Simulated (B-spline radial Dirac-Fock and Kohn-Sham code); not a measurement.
## Subshell photoionisation cross sections of Bh⁷⁺ against photon energy

System: the Bh⁷⁺ ion, configuration [Rn] 5f14 (predicted ground configuration).

Model: Dirac-Hartree-Slater photoionisation with all multipoles and Dirac-Fock thresholds. Program: an atomic code on a B-spline grid. Values are in kb; a dash marks an energy below the computed threshold. Values for outer subshells far above threshold carry numerical ripple of a few per cent.

```tsv
hν (eV)	2p1/2	2p3/2	4p1/2	4d3/2	5d3/2
398	–	–	–	–	101
800	–	–	–	–	88.3
1000	–	–	–	–	78.2
2000	–	–	–	135	35.1
3990	–	–	7.84	44.2	10.1
4310	–	–	7.40	37.7	8.65
9251.7	–	–	3.04	6.25	1.44
19700	–	–	0.842	0.727	0.174
100000	0.369	0.255	0.0221	0.00314	0.000786
150000	0.126	0.0735	0.00797	0.000755	0.000190
```

At 150000 eV the multipoles beyond E1 give 34.2 % of 2p1/2, 44.1 % of 2p3/2, 31.9 % of 4p1/2, 62.3 % of 4d3/2, 62.1 % of 5d3/2.
